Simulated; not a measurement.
Reactions of CH$_{6}$ClNSn, SMILES `[CH3][SnH]([NH2])[Cl]`.

Program: an electronic-structure code. Geometries: PBE0-D4/def2-TZVP. ΔE: electronic, gas phase. CCSD(T)/CBS adds triple-zeta CCSD(T) − MP2 to the extrapolated MP2 energy (def2 sets, frozen cores). This one scheme is used for every species. DFT in def2-TZVPP. No spin–orbit coupling; open shells (•) take unrestricted orbitals. Elements past krypton have def2 core potentials. For Ge, Sn outer-core shells are correlated without core-valence functions, which leaves a few kJ/mol of doubt a bond. Scalar relativity is left out up to krypton. One conformer a species, not always the lowest.

```tsv
reaction	PBE-D4 (kJ/mol)
`[CH3][SnH]([NH2])[Cl]` + acetylene → `C#[C][SnH]([CH3])[Cl]` + NH₃	-20
`[CH3][SnH]([NH2])[Cl]` + `C[O][Ge][NH2]` → `C[O][SnH]([CH3])[NH2]` + `[NH2][Ge][Cl]`	25
`[CH3][SnH]([NH2])[Cl]` → HCl + `[CH3][Sn][NH2]`	96
`[CH3][SnH]([NH2])[Cl]` + CH₃OH → `C[O][SnH]([CH3])[NH2]` + HCl	73
`[CH3][SnH]([NH2])[Cl]` + SiH₄ → `[CH3][SnH]([SiH3])[Cl]` + NH₃	-42
`[CH3][SnH]([NH2])[Cl]` + `O[SiH]1[SiH2]S1` → `[CH3][SnH]([NH2])[OH]` + `Cl[SiH]1[SiH2]S1`	66
`[CH3][SnH]([NH2])[Cl]` + `FCO[SiH3]` → `[CH3][SnH2][Cl]` + `NC(F)O[SiH3]`	11
`[CH3][SnH]([NH2])[Cl]` + H–F → `[NH2][SnH]([F])[Cl]` + CH₄	-83
`[CH3][SnH]([NH2])[Cl]` → `[CH2]` (triplet) + `[NH2][SnH2][Cl]`	467
`[CH3][SnH]([NH2])[Cl]` → `[CH3]`• + `[NH2][SnH][Cl]`•	273
```

Task: Give the CCSD(T)/CBS values in the same order. (Estimate.)

Result: Computed: -21, 29, 116, 72, -29, 71, 24, -73, 470, 308 kJ/mol.

Largest T1 diagnostic: 0.017, for `[NH2][SnH][Cl]`•.

Wall-clock times of runs on species here (2 to 14 atoms): PBE-D4/def2-TZVPP single point (25 runs), 0.2 to 5.5 s each on 2 to 4 threads, plus one NVIDIA H100 GPU for one of the runs; PBE0-D4/def2-TZVP vibrational analysis (22 runs), 1.2 s to 3.6 min each on 2 to 4 threads. They ran on various AMD EPYC and Arm Neoverse processors (where recorded). Some hosts and some GPUs were shared, and the program was a development build.
